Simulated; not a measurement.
Isoelectronic series with 48 electrons, all held in the configuration [Kr] 4d10 4f2, which need not be the ground one along the series. Method: scalar-relativistic Kohn-Sham, SCAN, spin-unpolarised, spherical densities, finite nucleus; meta-GGA in the generalised Kohn-Sham scheme; Fermi nuclear charge, rms radius of each element as measured or else 0.836 A^(1/3) + 0.57 fm; computed with a radial shooting solver on a logarithmic mesh with Libxc functionals. Total energies (hartree) and orbital eigenvalues (Ry):

| ion | E (hartree) | 4f | 4d | 4p | 4s |
|---|---|---|---|---|---|
| Gd16+ | -11189.7980 | -24.23832 | -35.29129 | -45.27910 | -52.45746 |
| Tb17+ | -11613.3225 | -27.11609 | -38.62982 | -49.03597 | -56.58078 |
| Dy18+ | -12045.7823 | -30.12904 | -42.10157 | -52.93366 | -60.85961 |
| Ho19+ | -12487.3938 | -33.27596 | -45.70592 | -56.97179 | -65.29523 |
| Er20+ | -12938.1429 | -36.55585 | -49.44242 | -61.15021 | -69.88771 |
| Tm21+ | -13398.1647 | -39.96797 | -53.31067 | -65.46883 | -74.63817 |
| Yb22+ | -13867.4508 | -43.51116 | -57.31036 | -69.92768 | -79.54692 |
| Lu23+ | -14346.1449 | -47.18515 | -61.44128 | -74.52685 | -84.61538 |
| Hf24+ | -14834.3732 | -50.98927 | -65.70321 | -79.26649 | -89.84497 |
| Ta25+ | -15332.1600 | -54.92305 | -70.09602 | -84.14683 | -95.23650 |
| W26+ | -15839.6045 | -58.98606 | -74.61962 | -89.16814 | -100.7913 |
| Re27+ | -16356.8177 | -63.17794 | -79.27392 | -94.33073 | -106.5111 |
| Os28+ | -16883.8528 | -67.49836 | -84.05890 | -99.63494 | -112.3969 |
| Ir29+ | -17420.8967 | -71.94703 | -88.97451 | -105.0812 | -118.4510 |
| Pt30+ | -17967.9715 | -76.52370 | -94.02079 | -110.6698 | -124.6746 |
| Au31+ | -18525.2353 | -81.22814 | -99.19774 | -116.4013 | -131.0697 |
| Hg32+ | -19092.7630 | -86.06015 | -104.5054 | -122.2762 | -137.6381 |
| Tl33+ | -19670.7175 | -91.01956 | -109.9439 | -128.2949 | -144.3821 |
| Pb34+ | -20259.1764 | -96.10621 | -115.5132 | -134.4579 | -151.3034 |
| Bi35+ | -20858.2959 | -101.3200 | -121.2134 | -140.7659 | -158.4045 |
| Po36+ | -21468.1549 | -106.6607 | -127.0447 | -147.2194 | -165.6872 |
| At37+ | -22089.0724 | -112.1282 | -133.0072 | -153.8190 | -173.1556 |

Cost: 22 timed runs behind this took 0.07 s of wall time each, on one thread (processor not recorded).
